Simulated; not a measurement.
Results at the PBE0-D4/def2-TZVP geometry: HOMO energy (ωB97M-V/def2-TZVPP) -10.72 eV; HOMO energy (PBE/def2-TZVPP) -6.93 eV; LUMO energy (B3LYP/def2-TZVPP) -1.64 eV.

Each molecule was computed in one conformer, which needn't be the lowest.

Task: Which molecule gave them?
A. `B[SiH2]/C=C/O`
B. `C[C](F)(F)[GeH3]`
C. `FCC1(F)C=N1`
D. `F[C@H](Cl)[Si@@H]1CO1`

Result: C. The others give `F[C@H](Cl)[Si@@H]1CO1`: -10.21, -6.65, -1.01; `C[C](F)(F)[GeH3]`: -10.58, -6.90, 0.33; `B[SiH2]/C=C/O`: -8.61, -5.60, -0.72.

B3LYP here is the variant with VWN-RPA as its local correlation; programs differ in this.

Wall time of a run on species here: PBE0-D4/def2-TZVP vibrational analysis, 4.3 min. It ran on 4 threads of Intel Xeon Platinum 8259CL. Shared host; development build.
